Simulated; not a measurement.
Reaction (ligand exchange at the Si–C bond): `[SiH3]CC[SiH2]Cl` + `CN[SiH2]Cl` → `CN([SiH2]Cl)[SiH2]Cl` + `CC[SiH3]`

Calculated with an electronic-structure code (gas phase, PBE0-D4/def2-TZVP geometries, no zero-point term in ΔE). CCSD(T)/CBS is the MP2 limit (def2-TZVPP, def2-QZVPP) plus CCSD(T) − MP2 in def2-TZVPP, frozen cores. Functionals use def2-TZVPP. One conformer a species, not always the lowest.

(1) Is it downhill or uphill in electronic energy at CCSD(T)/CBS, and by how much? (Best estimate.)

(2) What do these levels give: PBE-D4, r2SCAN-D4, ωB97M-V, PBE, PBE0, MP2/def2-QZVPP? (Estimate.)

Largest T1 diagnostic among the species: 0.010.

Answers

(1) The program gave: Downhill: ΔE = -0.73 eV.

(2) The calculation gave: PBE-D4 -0.64, r2SCAN-D4 -0.71, ωB97M-V -0.70, PBE -0.63, PBE0 -0.65, MP2/def2-QZVPP -0.77 eV.

Wall-clock times of runs on species here: PBE0-D4/def2-TZVP vibrational analysis (2 runs), 1.7 to 2.5 min each. They ran on 2 threads (processor not recorded). Development build of the program.
